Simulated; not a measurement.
Reactions of C₃H₉BSi (`C=C([SiH3])BC`).

Program: an electronic-structure code. Geometries: PBE0-D4/def2-TZVP. ΔE: electronic, gas phase. CBS: MP2 limit from def2 TZ/QZ plus the TZ coupled-cluster correction, frozen cores. This one scheme is used for every species. Functionals use def2-TZVPP. B3LYP here is the variant with VWN-RPA as its local correlation; programs differ in this. Each species was taken in one conformer, which may not be the lowest.

```
                                                 reaction  ωB97M-V (kJ/mol)  B3LYP-D4 (kJ/mol)  PBE-D4 (kJ/mol)  CCSD(T)/CBS(def2) (kJ/mol)
        `C=C([SiH3])BC` + SiH₄ → `CB[SiH3]` + `C=C[SiH3]`                51                 49               42                          48
             `C=C([SiH3])BC` + HCl → `CBCl` + `C=C[SiH3]`               -78                -76              -76                         -76
`C=C([SiH3])BC` + `C[SiH2]N` → `CBN[SiH2]C` + `C=C[SiH3]`              -113               -114             -111                        -112
            `C=C([SiH3])BC` + H–F → `C=C(F)[SiH3]` + `BC`                96                 95               97                         112
          `C=C([SiH3])BC` + CH₃NH₂ → `CBCN` + `C=C[SiH3]`                21                 24               23                          24
          `C=C([SiH3])BC` + `BS` → `BSC(=C)[SiH3]` + `BC`                60                 57               54                          58
          `C=C([SiH3])BC` + `NBN` → `CBNBN` + `C=C[SiH3]`              -101               -100              -97                        -101
        `C=C([SiH3])BC` + `CNC` → `CBN(C)C` + `C=C[SiH3]`              -125               -125             -125                        -126
                `C=C([SiH3])BC` + H–F → `C=C(F)BC` + SiH₄                58                 55               55                          74
```

Largest T1 diagnostic: 0.015, for `BS`.

Wall times of runs on species here (2 to 15 atoms): PBE-D4/def2-TZVPP single point (20 runs), 0.2 to 5.5 s each on 2 to 4 threads; PBE0-D4/def2-TZVP vibrational analysis (18 runs), 1.2 s to 3.6 min each on 2 to 4 threads, plus one NVIDIA H100 GPU for one of the runs. They ran on various AMD EPYC, Arm Neoverse and Intel Xeon processors (where recorded). Some hosts and some GPUs were shared, so the times are rough. The program was a development build.
